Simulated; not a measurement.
Redistribution: CBrF3 + CH2F2 → CHF3 + CHBrF2

Species: CBrF3 (bromofluoroform) `FC(F)(F)Br`, singlet; CH2F2 (difluoromethane) `FCF`, singlet; CHF3 (trifluoromethane) `FC(F)F`, singlet; CHBrF2 (bromodifluoromethane) `FC(F)Br`, singlet. The partners trade Br for H; both sit on C, so the bond types are kept.

Shapes, held fixed at every level: PBE0-D4/def2-TZVP. Programs: an electronic-structure code. The zero-point and thermal change to 298 K, harmonic and unscaled (PBE0-D4/def2-TZVP), is +1.6 kJ/mol.

Task: Estimate the reaction enthalpy at 298 K.

Result: From tabulated heats of formation (Active Thermochemical Tables), ΔH(298 K) = -16.9 kJ/mol. Nearest: wB97X-V/def2-TZVPP (-1.5); farthest: HF/def2-SVP (-7.7). 8 of 8 levels lie within 10 kJ/mol. Relativity is left out for Br. Outer-core shells of Br are correlated in most correlated rows, in sets that cover them unevenly.

```tsv
level	kind	ΔH (kJ/mol)	computed − measured
HF/def2-SVP	Hartree–Fock	-24.6	-7.7
PBE-D4/def2-TZVPP	GGA	-19.6	-2.8
r2SCAN-D4/def2-TZVPP	meta-GGA	-19.2	-2.3
r2SCAN0-D4/def2-TZVPP	global hybrid	-20.1	-3.2
wB97X-V/def2-TZVPP	range-separated hybrid	-18.4	-1.5
B2PLYP/def2-TZVPP	double hybrid	-21.4	-4.5
CCSD/def2-TZVPP	coupled cluster or CI	-21.7	-4.9
CCSD(T)/def2-TZVPP	coupled cluster or CI	-21.4	-4.5
```

Run times: 32 timed runs behind this (inputs of 5 atoms) took 0.3 to 26 s of wall time each (median 2.1 s), on 2 to 4 threads of Arm Neoverse V1 or Arm Neoverse V2 (where recorded). Some hosts were shared with other jobs. The program was a development build.
